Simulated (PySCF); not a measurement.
Here is a job for PySCF.
```python
from pyscf import gto, scf, mp

mol = gto.Mole()
mol.atom = '''
    H    -0.000000   -0.000000   -0.388349
    H     0.000000    0.000000    0.388349
'''
mol.basis = '3-21g'
mol.charge = 0
mol.spin = 0
mol.verbose = 4
mol.build()

mf = scf.RHF(mol)
mf = mf.density_fit(auxbasis='def2-universal-jkfit')
mf.kernel()

pt = mp.MP2(mf)
pt.kernel()
print('E(MP2) = %.10f' % pt.e_tot)
```

Problem. What does this run give for the MP2 correlation energy, SCF-reference HOMO-LUMO gap, SCF-reference dipole moment, SCF-reference HOMO energy?

Solution. 
```
Property                          Value
---------------------------  ----------
MP2 correlation energy       -0.0176 Eh
SCF-reference HOMO-LUMO gap    22.72 eV
SCF-reference dipole moment      0.00 D
SCF-reference HOMO energy     -15.83 eV
```
